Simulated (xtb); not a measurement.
xtb input (GFN1-xTB):

```bash
xtb mol.xyz --gfn 1 --opt tight --chrg 0 --uhf 1
```
mol.xyz:
```
3

Bi    -0.12178988    -0.08764525     0.18832819
F     -0.32495132     1.62226459    -0.87482024
F      1.44812468    -0.81398062    -0.86198414
```

End of the output:

```
         :::::::::::::::::::::::::::::::::::::::::::::::::::::
         ::                     SUMMARY                     ::
         :::::::::::::::::::::::::::::::::::::::::::::::::::::
         :: total energy             -12.495687881171 Eh    ::
         :: gradient norm              0.000295409794 Eh/a0 ::
         :: HOMO-LUMO gap              3.276477241063 eV    ::
         ::.................................................::
         :: SCC energy               -12.496624243950 Eh    ::
         :: -> electrostatic           0.125952099417 Eh    ::
         :: repulsion energy           0.001364341795 Eh    ::
         :: dispersion energy         -0.000427979016 Eh    ::
         :: halogen bond corr.         0.000000000000 Eh    ::
         :: add. restraining           0.000000000000 Eh    ::
         :: total charge              -0.000000000000 e     ::
         :::::::::::::::::::::::::::::::::::::::::::::::::::::

           -------------------------------------------------
          |                Property Printout                |
           -------------------------------------------------

    * Orbital Energies and Occupations

         #    Occupation            Energy/Eh            Energy/eV
      -------------------------------------------------------------
         1        2.0000           -0.9145989             -24.8875
         2        2.0000           -0.7444706             -20.2581
         3        2.0000           -0.7298417             -19.8600
         4        2.0000           -0.4858814             -13.2215
         5        2.0000           -0.4768096             -12.9746
         6        2.0000           -0.4746190             -12.9150
         7        2.0000           -0.4623138             -12.5802
         8        2.0000           -0.4613921             -12.5551
         9        2.0000           -0.4551722             -12.3859
        10        1.0000           -0.3446007              -9.3771 (HOMO)
        11                         -0.2241924              -6.1006 (LUMO)
        12                         -0.2094334              -5.6990
      -------------------------------------------------------------
                  HL-Gap            0.1204083 Eh            3.2765 eV
             Fermi-level           -0.3421415 Eh           -9.3101 eV

  Mulliken/CM5 charges         n(s)   n(p)   n(d)
     1Bi    0.90674  0.99050   1.990  2.103  0.000
     2F    -0.45337 -0.49525   1.894  5.559  0.000
     3F    -0.45337 -0.49525   1.894  5.559  0.000

Wiberg/Mayer (AO) data.
largest (>0.10) Wiberg bond orders for each atom

 ---------------------------------------------------------------------------
     #   Z sym  total        # sym  WBO       # sym  WBO       # sym  WBO
 ---------------------------------------------------------------------------
     1  83 Bi   1.686 --     2 F    0.843     3 F    0.843
     2   9 F    0.889 --     1 Bi   0.843
     3   9 F    0.889 --     1 Bi   0.843
 ---------------------------------------------------------------------------

Topologies differ in total number of bonds
Writing topology from bond orders to xtbtopo.mol

 dipole moment from electron density (au)
     X       Y       Z
  -1.2470  -0.8974   1.9283  total (Debye):    6.267

           -------------------------------------------------
          |                Geometry Summary                 |
           -------------------------------------------------

      molecular mass/u    :      246.9772054
   center of mass at/Å    :       -0.0129544      -0.0093225       0.0200318
  moments of inertia/u·Å² :        0.5746029E+02   0.9073446E+02   0.1481948E+03
rotational constants/cm⁻¹ :        0.2933788E+00   0.1857909E+00   0.1137532E+00

optimized geometry written to: xtbopt.xyz

           -------------------------------------------------
          | TOTAL ENERGY              -12.495687881171 Eh   |
          | GRADIENT NORM               0.000295409794 Eh/α |
          | HOMO-LUMO GAP               3.276477241063 eV   |
           -------------------------------------------------

------------------------------------------------------------------------
Note: The following floating-point exceptions are signalling: IEEE_UNDERFLOW_FLAG IEEE_DENORMAL
normal termination of xtb
------------------------------------------------------------------------
 total:
 SCF:
 ANC optimizer:
```
